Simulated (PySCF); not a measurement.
## Diatomics of Al with the halogens

PBE0 with double-zeta basis sets in PySCF, for the lowest determinant that a PBE0 search found; no spin–orbit coupling. De refers to high-spin ground-configuration atoms. A positive dipole means M(−)Al(+).

```tsv
M	basis	state (unpaired electrons)	Re (Å)	ωe (cm⁻¹)	De (eV)	μ (D)
F	def2-SVPD	singlet (closed shell)	1.698	765	6.74	1.66
Cl	x2c-SVPall	singlet (closed shell)	2.147	492	5.13	1.27
Br	x2c-SVPall	singlet (closed shell)	2.309	382	4.59	1.44
I	def2-SVP	singlet (closed shell)	2.551	319	3.92	1.78
At	def2-SVP	singlet (closed shell)	2.644	293	3.64	1.63
```

The shortest bond is that of AlF (1.698 Å), the longest that of AlAt (2.644 Å).

The rows differ in basis set, which adds steps of its own.

Down a group the atoms grow and get heavier, so bonds lengthen and wavenumbers fall; this series shows no clear exception.

Spin–orbit coupling is left out, which matters for elements this heavy, above all for dissociation energies.
